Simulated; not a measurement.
CH6NPSi, SMILES `PN1C[SiH2]1`: the same geometry under several functionals.

```yaml
crystal:
  periodic: [false, false, false]
  atoms:
    - {symbol: P, position_ang: [0.160127, 1.843919, -0.713591]}
    - {symbol: N, position_ang: [-0.024155, 0.177697, -0.520547]}
    - {symbol: C, position_ang: [-0.659825, -0.600232, 0.569525]}
    - {symbol: Si, position_ang: [0.824679, -1.278472, -0.275094]}
    - {symbol: H, position_ang: [0.319957, 2.263952, 0.646694]}
    - {symbol: H, position_ang: [-1.211580, 2.231879, -0.724485]}
    - {symbol: H, position_ang: [-1.669586, -0.947759, 0.357443]}
    - {symbol: H, position_ang: [-0.549669, -0.181921, 1.571974]}
    - {symbol: H, position_ang: [0.765726, -2.305656, -1.337857]}
    - {symbol: H, position_ang: [2.127425, -1.254606, 0.428938]}
basis:
  gaussian: {orbitals: def2-TZVPP}
hamiltonian: {xc: {name: PBE-QIDH}}
```

```sh
$ dft run in.yaml --threads 2 --pin off --events-out ev --progress --plain --max-ram 4352MiB
```

It prints (some lines left out):

```
Functional definition: PBE-QIDH
1330 factors; integrals over basis functions are off by at most 1.3e-3 eV
mean field evaluation 1: about -19765.3895 eV, gradient 4.3e1 eV
mean field evaluation 2: about -19765.6528 eV, gradient 4.3e1 eV
mean field evaluation 4: about -19769.8749 eV, gradient 4.4e0 eV
mean field evaluation 8: about -19769.9293 eV, gradient 3.4e-1 eV
mean field evaluation 16: about -19769.9297 eV, gradient 7.3e-5 eV
mean field -19769.92966020 eV, -726.5315144726 hartree, gradient 5.8e-6 eV, S^2 0.000000; 0 other end points of the search recorded, 0 dependent functions left out
12 core orbitals not correlated: weight in the atoms' cores, before any rotation towards them, 1.000 or more for the frozen orbitals, at most 0.000 for the correlated occupied ones
reference -19769.92967386 eV, -726.5315149746 hartree; 12, 12 occupied and 206, 206 virtual orbitals, 1330 factors
second order -20.10598087 eV of doubles, -0.00000000 eV of singles
Total energy: -19776.63166748 eV, -726.7778086975 hartree
```

Hardware: 2 threads of an Arm Neoverse V1 on a shared host. Wall time 8 s, peak host memory 0.55 GiB.

With the line `hamiltonian: {xc: {name: wB97X-V}}` (abridged; 12 s):

```
Functional definition: wB97X-V
mean field evaluation 16: about -19788.1707 eV, gradient 1.5e-5 eV
mean field -19788.17072960 eV, -727.2018614089 hartree, gradient 1.5e-5 eV, S^2 0.000000
Total energy: -19788.17072747 eV, -727.2018613305 hartree
```

The same input with `hamiltonian: {xc: {name: r2SCAN0}, dispersion: d4}` (abridged; 7 s):

```
Functional definition: r2SCAN0
mean field evaluation 16: about -19788.1209 eV, gradient 3.8e-5 eV
mean field -19788.12093290 eV, -727.2000314140 hartree, gradient 3.9e-5 eV, S^2 0.000000
Total energy: -19788.18754164 eV, -727.2024792399 hartree
```

With the line `hamiltonian: {xc: {name: CAM-B3LYP}, dispersion: d4}` (abridged; 5.5 s):

```
Functional definition: CAM-B3LYP
mean field evaluation 16: about -19790.6805 eV, gradient 3.4e-5 eV
mean field -19790.68054914 eV, -727.2940955760 hartree, gradient 3.4e-5 eV, S^2 0.000000
Total energy: -19790.88314743 eV, -727.3015409256 hartree
```

The same input with `hamiltonian: {xc: {name: B97M-V}}` (abridged; 15 s):

```
Functional definition: B97M-V
mean field evaluation 16: about -19787.0396 eV, gradient 2.0e-3 eV
mean field -19787.03957975 eV, -727.1602924188 hartree, gradient 3.1e-5 eV, S^2 0.000000
Total energy: -19787.03964370 eV, -727.1602947688 hartree
```

Changing it to `hamiltonian: {xc: lda}` (abridged; 1.8 s):

```
Functional definition: SPW92
mean field evaluation 16: about -19702.8966 eV, gradient 5.0e-4 eV
mean field -19702.89661822 eV, -724.0680956164 hartree, gradient 7.6e-5 eV, S^2 0.000000
Total energy: -19702.89665954 eV, -724.0680971350 hartree
```
